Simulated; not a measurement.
Results of a calculation; reference values are marked as such.
Cm15+, configuration [Hg] 5f1.

Level of theory: scalar-relativistic Kohn-Sham, PBEsol, spin-polarised, spherical densities, finite nucleus; open shells are filled with parallel spins first (spin-orbit coupling, left out, can overturn this in heavy ions); Fermi nuclear charge, rms radius 5.8153 fm (a radial shooting solver on a logarithmic mesh with Libxc functionals).

Energy parts (hartree):
total: -31130.1292
kinetic: 37258.9990
electron-nucleus: -78564.3621
Hartree: 10667.0302
exchange-correlation: -491.7963

Orbitals (lengths in bohr, moments of r in powers of bohr):
1s up: occ. 1; eigenvalue (hartree) -4738.406; <1/r> 132.5; <r^4> 1.559e-07
1s down: occ. 1; eigenvalue (hartree) -4738.406; <1/r> 132.5; <r^4> 1.559e-07
2s up: occ. 1; eigenvalue (hartree) -909.1475; <1/r> 31.28; <r^4> 0.00002089
2s down: occ. 1; eigenvalue (hartree) -909.1472; <1/r> 31.28; <r^4> 0.00002089
2p up: occ. 3; eigenvalue (hartree) -746.0056; <1/r> 25.51; <r^4> 0.00001986
2p down: occ. 3; eigenvalue (hartree) -746.0054; <1/r> 25.51; <r^4> 0.00001986
3s up: occ. 1; eigenvalue (hartree) -240.3969; <1/r> 11.49; <r^4> 0.0007344
3s down: occ. 1; eigenvalue (hartree) -240.3896; <1/r> 11.49; <r^4> 0.0007344
3p up: occ. 3; eigenvalue (hartree) -195.5473; <1/r> 9.879; <r^4> 0.0009044
3p down: occ. 3; eigenvalue (hartree) -195.5397; <1/r> 9.879; <r^4> 0.0009043
3d up: occ. 5; eigenvalue (hartree) -159.0301; <1/r> 9.118; <r^4> 0.0007021
3d down: occ. 5; eigenvalue (hartree) -159.0240; <1/r> 9.118; <r^4> 0.0007020
4s up: occ. 1; eigenvalue (hartree) -70.26985; <1/r> 5.034; <r^4> 0.01446
4s down: occ. 1; eigenvalue (hartree) -70.26510; <1/r> 5.034; <r^4> 0.01446
4p up: occ. 3; eigenvalue (hartree) -55.61781; <1/r> 4.381; <r^4> 0.02047
4p down: occ. 3; eigenvalue (hartree) -55.61364; <1/r> 4.381; <r^4> 0.02046
4d up: occ. 5; eigenvalue (hartree) -41.72523; <1/r> 3.959; <r^4> 0.02528
4d down: occ. 5; eigenvalue (hartree) -41.72054; <1/r> 3.959; <r^4> 0.02526
4f up: occ. 7; eigenvalue (hartree) -27.34527; <1/r> 3.624; <r^4> 0.02676
4f down: occ. 7; eigenvalue (hartree) -27.33806; <1/r> 3.624; <r^4> 0.02673
5s up: occ. 1; eigenvalue (hartree) -23.52753; <1/r> 2.329; <r^4> 0.2347
5s down: occ. 1; eigenvalue (hartree) -23.50395; <1/r> 2.331; <r^4> 0.2342
5p up: occ. 3; eigenvalue (hartree) -18.79483; <1/r> 2.015; <r^4> 0.3725
5p down: occ. 3; eigenvalue (hartree) -18.76523; <1/r> 2.017; <r^4> 0.3716
5d up: occ. 5; eigenvalue (hartree) -13.97644; <1/r> 1.732; <r^4> 0.6300
5d down: occ. 5; eigenvalue (hartree) -13.94185; <1/r> 1.734; <r^4> 0.6288
5f up: occ. 1; eigenvalue (hartree) -9.27498; <1/r> 1.393; <r^4> 1.392
5f down: occ. 0; eigenvalue (hartree) -9.23722; <1/r> 1.394; <r^4> 1.395
6s up: occ. 1; eigenvalue (hartree) -10.52167; <1/r> 1.175; <r^4> 2.944
6s down: occ. 1; eigenvalue (hartree) -10.48608; <1/r> 1.173; <r^4> 2.957

The highest occupied level is 5f up at -252.38 eV. The spin density at the nucleus is -9.93 e/bohr^3 (1s 0.09, 2s -0.92, 3s -5.36, 4s 4.48, 5s -19.39, 6s 11.18). For comparison, the ionisation energy in NIST's Atomic Spectra Database is 272 eV (theoretical). In exact Kohn-Sham theory the highest level is minus the ionisation energy, but local and semilocal functionals leave it too shallow, through self-interaction and a potential that decays too fast; potentials with the right tail come closer. The density falls to 0.001 e/bohr^3 at r = 2.20 bohr.

The run behind this took 0.32 s of wall time on one thread (processor not recorded).
